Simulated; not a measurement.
Reactions of C$_{2}$H$_{2}$FNSe, SMILES `FC1([SeH])C=N1`.

Computed with an electronic-structure code on PBE0-D4/def2-TZVP structures; ΔE is electronic, products minus reactants. CBS: MP2 limit from def2 TZ/QZ plus the TZ coupled-cluster correction, frozen cores. DFT in def2-TZVPP. For Ga, Ge, Se outer-core shells are correlated without core-valence functions, which leaves a few kJ/mol of doubt a bond. Scalar relativity is left out up to krypton. Each species was taken in one conformer, which may not be the lowest. Close contacts that the SMILES don't draw, and that count in the energies: Se···B 2.25 Å in `B[SiH](F)[SeH]`.

```
                                                              reaction  r2SCAN-D4 (eV)  CCSD(T)/CBS(def2) (eV)
          `FC1([SeH])C=N1` + `B[SiH2]F` → `B[SiH](F)[SeH]` + `FC1C=N1`           -1.57                   -1.42
`FC1([SeH])C=N1` + `[Cl][GaH][Cl]` → `[Cl][Ga]([Cl])[SeH]` + `FC1C=N1`           -1.57                   -1.61
  `FC1([SeH])C=N1` + `N[SiH2][AlH2]` → `N[SiH2][AlH][SeH]` + `FC1C=N1`           -1.93                   -1.93
    `FC1([SeH])C=N1` + `C[CH2][AlH2]` → `C[CH2][AlH][SeH]` + `FC1C=N1`           -1.96                   -1.98
                   `FC1([SeH])C=N1` + GeH₄ → `[GeH3][SeH]` + `FC1C=N1`           -1.08                   -1.11
       `FC1([SeH])C=N1` + `C=CC=[Se]` → `C=CC(=[Se])[SeH]` + `FC1C=N1`           -0.43                   -0.36
```

Largest T1 diagnostic: 0.018, for `C=CC=[Se]`.

Wall-clock times of runs on species here (4 to 11 atoms): PBE0-D4/def2-TZVPP single point (14 runs), 0.7 to 4.6 s each; PBE0-D4/def2-TZVP vibrational analysis (12 runs), 17 s to 3.8 min each. They ran on 2 to 4 threads of various AMD EPYC, Arm Neoverse and Intel Xeon processors (where recorded). Some hosts were shared with other jobs. The program was a development build.
